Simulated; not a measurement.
Values are calculated unless marked as measured or tabulated.
Species: neutral dubnium. Configuration: [Rn] 5f14 6d3 7s2 (the NIST ground configuration).

Code: a radial shooting solver on a logarithmic mesh with Libxc functionals. Model: scalar-relativistic Kohn-Sham, r2SCAN, spin-polarised, spherical densities, finite nucleus; open shells are filled with parallel spins first (spin-orbit coupling, left out, can overturn this in heavy ions); meta-GGA in the generalised Kohn-Sham scheme; Fermi nuclear charge, rms radius 5.96 fm (estimated from 0.836 A^(1/3) + 0.57 fm).

Energy parts (eV):
part                       energy
total                 -1073575.27
kinetic                1351367.59
electron-nucleus      -2799118.34
Hartree                 390591.70
exchange-correlation    -16416.22

Orbitals (lengths in bohr, moments of r in powers of bohr; <r^-3> diverges for s and p1/2):
orbital,occ.,eigenvalue (eV),<r^4>,<r^-3>,<r^2>
1s up,1,-161794.9,9.321e-08,-,0.0001756
1s down,1,-161794.9,9.320e-08,-,0.0001756
2s up,1,-31973.34,0.00001185,-,0.002574
2s down,1,-31973.27,0.00001185,-,0.002574
2p up,3,-25055.48,0.00001277,85420,0.002515
2p down,3,-25055.41,0.00001277,85420,0.002515
3s up,1,-8421.824,0.0004174,-,0.01659
3s down,1,-8421.828,0.0004174,-,0.01659
3p up,3,-6551.196,0.0005657,21900,0.01900
3p down,3,-6551.198,0.0005657,21900,0.01900
3d up,5,-5251.037,0.0004489,2101,0.01608
3d down,5,-5251.006,0.0004489,2101,0.01608
4s up,1,-2318.554,0.007924,-,0.07460
4s down,1,-2318.516,0.007924,-,0.07460
4p up,3,-1709.944,0.01199,6172,0.09102
4p down,3,-1709.918,0.01199,6171,0.09102
4d up,5,-1212.025,0.01467,553.7,0.09830
4d down,5,-1211.986,0.01467,553.7,0.09830
4f up,7,-725.8930,0.01417,128.7,0.09110
4f down,7,-725.8558,0.01417,128.7,0.09109
5s up,1,-556.5231,0.1243,-,0.2990
5s down,1,-556.3982,0.1244,-,0.2991
5p up,3,-359.7390,0.2163,1638,0.3910
5p down,3,-359.6502,0.2165,1638,0.3911
5d up,5,-184.4784,0.3987,126.6,0.5171
5d down,5,-184.4194,0.3980,126.5,0.5169
5f up,7,-23.8256,1.871,17.99,0.9747
5f down,7,-23.5350,1.751,18.17,0.9536
6s up,1,-85.3437,2.810,-,1.397
6s down,1,-84.8154,2.716,-,1.378
6p up,3,-38.3464,7.960,259.3,2.289
6p down,3,-36.9067,7.498,269.9,2.224
6d up,3,-3.6193,109.8,7.577,7.375
6d down,0,-1.5110,163.7,7.168,8.641
7s up,1,-7.1777,173.4,-,10.56
7s down,1,-5.5058,246.1,-,12.37
7p up,0,-1.1591,1522,16.49,28.76
7p down,0,-0.3274,1207,14.99,25.87

The highest occupied level is 6d up at -3.619 eV. Spin moment in Bohr magnetons: 3. The density falls to 0.001 e/bohr^3 at r = 4.89 bohr. Summed over all electrons, <r^2> = 86.26 bohr^2, which gives a Langevin (diamagnetic) susceptibility term of -68.3 x 10^-6 cm^3/mol. The electron density at the nucleus is 2.136e+07 e/bohr^3 (large components only). The spin density at the nucleus is 51.8 e/bohr^3 (1s 0.8, 2s -4.7, 3s 2.7, 4s 4.4, 5s 1.4, 6s -92.4, 7s 139.8).

Cost: the calculation behind this took 0.37 s of wall time on one thread (processor not recorded).
